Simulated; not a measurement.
Reaction (ligand exchange at the Si–N bond): `[SiH3][N]1[CH2][AlH]1` + `NBO` → `OBN[SiH3]` + `[CH2]1[NH][AlH]1`

Isolated molecules relaxed with PBE0-D4/def2-TZVP; ΔE leaves out vibrations. CCSD(T)/CBS adds triple-zeta CCSD(T) − MP2 to the extrapolated MP2 energy (def2 sets, frozen cores). This one scheme is used for every species. DFT in def2-TZVPP. B3LYP here is the variant with VWN-RPA as its local correlation; programs differ in this. Each species was taken in one conformer, which may not be the lowest.

| level | ΔE (kJ/mol) | difference from CCSD(T)/CBS |
| --- | --- | --- |
| LDA (SPW92) | 23.5 | -1.0 |
| ωB97M-V | 24.9 | 0.4 |
| B3LYP | 25.9 | 1.4 |
| r2SCANh | 26.1 | 1.6 |
| CAM-B3LYP | 25.0 | 0.5 |
| HF/def2-SVP | 26.6 | 2.1 |
| MP2/def2-SVP | 25.8 | 1.3 |
| SCS-MP2/def2-TZVPP | 27.0 | 2.5 |
| SCS-MP2/def2-QZVPP | 26.5 | 2.0 |
| HF/CBS(def2) | 27.1 | 2.6 |
| CCSD(T)/CBS | 24.5 | 0 |

Largest T1 diagnostic among the species: 0.015.

Leaving LDA and LC-ωPBE aside and taking each functional with its dispersion term where it has one, the values, not all of them listed here, spread over 3.4 kJ/mol, from ωB97X-V to BHLYP-D4.

CCSD(T)/CBS has its own doubt, a few kJ/mol and more with outer-core shells, so smaller differences from it don't rank the levels.

Wall times of runs on species here (7 to 10 atoms): LC-wPBE/def2-TZVPP single point (4 runs), 1.4 to 4 s each; PBE0-D4/def2-TZVP vibrational analysis (4 runs), 42 s to 3.4 min each. They ran on 2 threads of various Arm Neoverse and Intel Xeon processors (where recorded). Some hosts were shared, so the times are rough. The program was a development build.
